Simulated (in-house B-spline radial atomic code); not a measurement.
Inner levels of radon as electrons are removed. A shift is the extra binding of the orbital against the neutral atom ([Xe] 4f14 5d10 6s2 6p6). The density at the nucleus is averaged over the nuclear charge. Computed with a B-spline radial code for spherical atoms: Dirac-Hartree-Fock, average of the configuration, finite nuclei.

```csv
ion,configuration,shift of 3p1/2 (eV),shift of 3d3/2 (eV),shift of 3s1/2 (eV),radius of 3p1/2 (bohr),radius of 3d3/2 (bohr),radius of 3s1/2 (bohr),Σ<r²> (bohr²),change of density at nucleus (bohr⁻³)
Rn35+,[Kr] 4d10 4f5,1303.24,1303.09,1301.63,0.15263,0.14662,0.16173,3.9053,-3607.91
Rn36+,[Kr] 4d10 4f4,1378.9,1378.51,1377.24,0.15256,0.14652,0.16167,3.7212,-3229.86
Rn37+,[Kr] 4d10 4f3,1455.94,1455.32,1454.23,0.15249,0.1464,0.1616,3.5441,-2837.07
Rn38+,[Kr] 4d10 4f2,1534.35,1533.5,1532.57,0.15241,0.14628,0.16152,3.3737,-2429.6
Rn39+,[Kr] 4d10 4f1,1614.13,1613.06,1612.27,0.15233,0.14615,0.16144,3.2096,-2007.6
Rn40+,[Kr] 4d10,1695.27,1693.97,1693.3,0.15224,0.14602,0.16135,3.0514,-1570.89
Rn41+,[Kr] 4d9,?,?,?,?,?,?,?,?
Rn42+,[Kr] 4d8,1854.78,1853.82,1851.56,0.15198,0.14587,0.16111,2.7155,-363.89
Rn43+,[Kr] 4d7,1935.9,1935.13,1932.02,0.15184,0.14569,0.16098,2.5534,259.28
Rn44+,[Kr] 4d6,?,?,?,?,?,?,?,?
Rn45+,[Kr] 4d5,2100.85,2100.53,2095.59,0.15156,0.14533,0.16071,2.2407,1544.79
Rn46+,[Kr] 4d4,2184.68,2184.61,2178.68,0.15141,0.14514,0.16057,2.0898,2207.35
Rn47+,[Kr] 4d3,2269.41,2269.61,2262.65,0.15126,0.14495,0.16043,1.9424,2882.89
Rn48+,[Kr] 4d2,?,?,?,?,?,?,?,?
Rn49+,[Kr] 4d1,2441.54,2442.33,2433.19,0.15094,0.14455,0.16014,1.6576,4273.6
Rn50+,[Ar] 3d10 4s2 4p6,2528.94,2530.06,2519.76,0.15078,0.14435,0.15999,1.52,4988.83
Rn51+,[Ar] 3d10 4s2 4p5,2615.32,2617.87,2605.81,0.15079,0.14415,0.15985,1.385,5269.42
Rn52+,[Ar] 3d10 4s2 4p4,2702.39,2706.39,2692.53,0.15065,0.14394,0.15972,1.2523,5550.35
Rn53+,[Ar] 3d10 4s2 4p3,2790.14,2795.61,2779.91,0.15052,0.14374,0.15958,1.1219,5831.25
Rn54+,[Ar] 3d10 4s2 4p2,2878.56,2885.54,2867.96,0.15038,0.14353,0.15943,0.99383,6112.01
Rn55+,[Ar] 3d10 4s2 4p1,2967.66,2976.18,2956.67,0.15024,0.14332,0.15929,0.86792,6392.48
Rn56+,[Ar] 3d10 4s2,3057.44,3067.52,3046.05,0.15009,0.14311,0.15914,0.74416,6672.69
Rn57+,[Ar] 3d10 4s1,3149.92,3161.2,3135.22,0.14994,0.14289,0.15916,0.62961,-10841.3
Rn58+,[Ar] 3d10,3243.03,3255.53,3224.97,0.14978,0.14268,0.15905,0.51684,-28715.2
```

Question: Fill in the row of Rn41+.

Answer: shift of 3p1/2 (eV): 1774.57; shift of 3d3/2 (eV): 1773.42; shift of 3s1/2 (eV): 1771.99; radius of 3p1/2 (bohr): 0.15211; radius of 3d3/2 (bohr): 0.14604; radius of 3s1/2 (bohr): 0.16123; Σ<r²> (bohr²): 2.8814; change of density at nucleus (bohr⁻³): -973.95.

Question: Fill in the row of Rn44+.

Answer: shift of 3p1/2 (eV): 2017.92; shift of 3d3/2 (eV): 2017.37; shift of 3s1/2 (eV): 2013.37; radius of 3p1/2 (bohr): 0.1517; radius of 3d3/2 (bohr): 0.14551; radius of 3s1/2 (bohr): 0.16085; Σ<r²> (bohr²): 2.3952; change of density at nucleus (bohr⁻³): 895.58.

Question: Fill in the row of Rn48+.

Answer: shift of 3p1/2 (eV): 2355.03; shift of 3d3/2 (eV): 2355.51; shift of 3s1/2 (eV): 2347.49; radius of 3p1/2 (bohr): 0.1511; radius of 3d3/2 (bohr): 0.14475; radius of 3s1/2 (bohr): 0.16029; Σ<r²> (bohr²): 1.7984; change of density at nucleus (bohr⁻³): 3571.74.

Time and hardware: 25 timed runs behind this took 0.48 to 1.9 s of wall time each (median 0.74 s), on one thread (processor not recorded).
